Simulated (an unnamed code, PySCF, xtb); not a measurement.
Pair of molecules: HF (SMILES F) (first 2 atoms) with CHF3 (SMILES FC(F)F); geometry from B3LYP-D3(BJ)/def2-TZVP.
(charge 0, multiplicity 1):
```xyz
7

F      0.2502     0.2326    -0.1442
H     -0.0247     0.9142     0.4229
F     -0.1762     1.1191     2.4388
C      0.2081    -0.0561     3.0036
F     -0.8318    -0.5392     3.6869
F      1.2019     0.2067     3.8550
H      0.5263    -0.7493     2.2263
```

| level | interaction energy (kJ/mol) | minus MP2/CBS(aug-cc-pVTZ, aug-cc-pVQZ) + ΔCCSD(T)/aug-cc-pVDZ | cost |
|---|---|---|---|
| GFN1-xTB | -12.8 | 0.1 | - |
| HF/aug-cc-pVTZ | -7.9 | 5.0 | - |
| HF/aug-cc-pVQZ | -8.0 | 4.9 | - |
| PBE/def2-TZVPPD | -10.4 | 2.4 | ×1 |
| PBE-D3(BJ)/def2-TZVPPD | -12.5 | 0.3 | ×1 |
| BLYP-D3(BJ)/def2-TZVPPD | -10.9 | 1.9 | ×1 |
| revPBE-D3(BJ)/def2-TZVPPD | -8.6 | 4.3 | ×0.9 |
| r2SCAN-D3(BJ)/def2-TZVPPD | -14.1 | -1.3 | ×2 |
| B97M-V/def2-TZVPPD | -13.5 | -0.6 | ×3 |
| B3LYP/6-31G* | -10.1 | 2.7 | - |
| B3LYP/6-31G* (no counterpoise) | -25.4 | -12.5 | - |
| PBE0/def2-TZVPPD | -10.9 | 2.0 | ×1 |
| PBE0-D4/def2-TZVPPD | -12.6 | 0.3 | ×1 |
| BHLYP/def2-TZVPPD | -12.4 | 0.5 | ×1 |
| CAM-B3LYP/def2-TZVPPD | -12.9 | -0.1 | ×2 |
| CAM-B3LYP-D3(BJ)/def2-TZVPPD | -14.5 | -1.7 | ×2 |
| wB97X-V/def2-TZVPPD | -13.0 | -0.1 | ×3 |
| SCS-MP2/aug-cc-pVTZ | -9.9 | 2.9 | - |
| CCSD/aug-cc-pVDZ | -10.4 | 2.5 | - |
| MP2/CBS(aug-cc-pVTZ, aug-cc-pVQZ) + ΔCCSD(T)/aug-cc-pVDZ | -12.9 | 0.0 | ×20 |

 The comparison column counts from a level with limits of its own.

The rows run from -25.4 (B3LYP/6-31G* (no counterpoise)) to -7.9 kJ/mol (HF/aug-cc-pVTZ). The dispersion term adds -2.1 in PBE-D3(BJ), -1.7 in PBE0-D4, -1.6 in CAM-B3LYP-D3(BJ). The 6 functionals in def2-TZVPPD without D3 or D4 span 3.1, from B97M-V to PBE.

Counterpoise-corrected where a basis set is named; no monomer relaxation. Rows marked so take none.

Cores are frozen in the correlated methods. CBS: X⁻³ extrapolation of the correlation energy, Hartree–Fock from the larger set. Rows in 6-31G* carry no dispersion term and start afresh at each structure (6-31G* with six Cartesian d functions).

Programs: unnamed code (Gaussian basis) for Hartree–Fock, density functionals and correlated methods; PySCF for 6-31G* rows, the dispersion terms; xtb for the GFN methods. Values without a source in brackets are computed.

Costs are rough ratios of core time to PBE/def2-TZVPPD (about 8 s over the structures, on one shared machine); a dash marks a level with no comparable run of its own.

The unnamed code is a program for electronic structure.
